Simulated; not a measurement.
A nudged elastic band was laid between two geometries of Cl2H2Sn + ClH (7 atoms, charge 0, multiplicity 1).

Method: RKS BLYP-D4/def2-SVP.

```yaml
movable_images: 5
climbing_image: yes
spring: 5.0 eV/Å²
optimiser: quadratic models (default)
start_path: through a guess of the saddle point
force_threshold: 0.05 eV/Å
iteration_limit: 60
end_points: relaxed
```

Image 0:

```xyz
7
Properties=species:S:1:pos:R:3
Sn -0.289 0.261 -0.056
H -0.706 0.297 1.613
Cl 2.105 0.015 -0.214
H -0.656 1.633 -1.038
Cl -1.247 -1.645 -1.097
Cl 1.196 -2.414 2.248
H 1.900 -1.705 1.396
```

Image 6:

```xyz
7
Properties=species:S:1:pos:R:3
Sn 0.446 -0.614 -0.616
H -0.315 0.408 3.292
Cl 2.332 -0.032 -1.929
H -0.269 0.780 0.104
Cl -1.096 -1.748 -2.014
Cl 1.176 -2.153 1.039
H 0.029 -0.200 2.975
```

**Question.** Which bonds break or form, and what moves?

**Answer.** Bonds broken: Sn1–H2, Cl6–H7. Bonds formed: Sn1–Cl6, H2–H7. Cl2H2Sn + ClH becomes Cl3HSn + H2.

**Question.** What energy profile does the band end with?

**Answer.** It converged. The highest image is number 3 of 0 to 6, 125.4 kJ/mol above the first end and 177.3 kJ/mol above the last; the last end lies 51.9 kJ/mol below the first. Neighbouring images differ by up to 1.2 eV, so the band resolves the path poorly. A vibrational analysis at the climbing image gives one clearly imaginary mode, 1056i cm⁻¹: a first-order saddle point. The orbitals stay closed-shell, which can raise the energy where a bond breaks towards radicals; this wasn't checked here.

```json
{"image": "0", "path coordinate (Å)": "0.00", "energy (kJ/mol)": "0.0", "Sn1–H2 (Å)": "1.72", "Cl6–H7 (Å)": "1.31", "Sn1–Cl6 (Å)": "3.83"}
{"image": "1", "path coordinate (Å)": "1.05", "energy (kJ/mol)": "14.5", "Sn1–H2 (Å)": "1.72", "Cl6–H7 (Å)": "1.30", "Sn1–Cl6 (Å)": "3.84"}
{"image": "2", "path coordinate (Å)": "2.10", "energy (kJ/mol)": "26.0", "Sn1–H2 (Å)": "1.74", "Cl6–H7 (Å)": "1.31", "Sn1–Cl6 (Å)": "3.57"}
{"image": "3", "path coordinate (Å)": "3.15", "energy (kJ/mol)": "125.4", "Sn1–H2 (Å)": "2.01", "Cl6–H7 (Å)": "1.62", "Sn1–Cl6 (Å)": "2.77"}
{"image": "4", "path coordinate (Å)": "4.06", "energy (kJ/mol)": "7.1", "Sn1–H2 (Å)": "2.59", "Cl6–H7 (Å)": "2.22", "Sn1–Cl6 (Å)": "2.44"}
{"image": "5", "path coordinate (Å)": "4.96", "energy (kJ/mol)": "-43.2", "Sn1–H2 (Å)": "3.26", "Cl6–H7 (Å)": "2.61", "Sn1–Cl6 (Å)": "2.38"}
{"image": "6", "path coordinate (Å)": "5.87", "energy (kJ/mol)": "-51.9", "Sn1–H2 (Å)": "4.11", "Cl6–H7 (Å)": "2.98", "Sn1–Cl6 (Å)": "2.37"}
```

**Question.** What is the geometry of the highest image?

**Answer.** 
```xyz
7
Properties=species:S:1:pos:R:3
Sn 0.209 -0.207 -0.099
H -0.104 0.051 1.871
Cl 2.417 0.114 -0.919
H -0.594 1.305 -0.421
Cl -1.105 -1.820 -1.250
Cl 1.126 -2.180 1.620
H 0.353 -0.822 2.051
```

The run took 61 s on 2 threads of Intel(R) Xeon(R) 6975P-C (Granite Rapids) (shared host), peak memory 0.16 GiB.
